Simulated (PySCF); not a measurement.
Substituent chemical shifts

Parent skeleton `[CH3:1][O:2][SiH2:3][O:4][CH3:5]`; one hydrogen on atom 3 is replaced by X. Hydrogens on one atom are averaged.

Theoretical values (PySCF 2.14): coordinates at the PBE0-D3(BJ)/def2-SVP level, NMR shieldings at PBE0/pcSseg-1/GIAO. No relativistic terms, averaged over atoms made equivalent by symmetry, fast rotation or ring inversion, a single conformation, in vacuum.

Chemical shifts δ = σref − σ; ¹³C (σref 184.41), ²⁹Si (σref 351.99), ¹H (σref 31.27) against TMS; ¹⁷O (σref 334.56) vs H2O, all at this level.

Parent (X = H): C1/C5 53.2, O2/O4 35.4, Si3 -22.7, H(C1)/H(C5) 3.66, H(Si3) 4.54 ppm. Effects are Δδ = δ(X) − δ(H), positive for deshielding.

Four derivatives gave (Δδ, ppm):
| compound | C1/C5 | O2/O4 | Si3 | H(C1)/H(C5) | H(Si3) |
| --- | --- | --- | --- | --- | --- |
| 1 | -0.8 | -10.1 | -36.1 | +0.04 | -0.23 |
| 2 | -1.9 | -13.9 | +8.5 | -0.08 | +0.29 |
| 3 | -1.7 | -12.3 | -25.0 | +0.03 | +0.31 |
| 4 | -1.7 | -10.2 | -12.3 | +0.08 | +0.51 |

Q: Their substituents are 2-furyl, CHO, N=CH2, cPr. Which is which?

A: 1: X = CHO (CO[SiH](C=O)OC); 2: X = cPr (CO[SiH](OC)C1CC1); 3: X = N=CH2 (C=N[SiH](OC)OC); 4: X = 2-furyl (CO[SiH](OC)c1ccco1).

Unscaled 17O shifts of doubly bonded oxygen tend to come out too high, by tens of ppm or more. Experimental scales use liquid or dissolved standards, which lie at an offset from isolated H2O (liquid H2O: subtract about 36 ppm).

Cost: 5 timed runs behind this (PBE0/pcSseg-1 NMR shielding; inputs of 13 to 20 atoms) needed 21 to 91 s of wall time each (median 24 s), on one thread of various Arm Neoverse and Intel Xeon processors. The hosts were shared, so the times are rough.
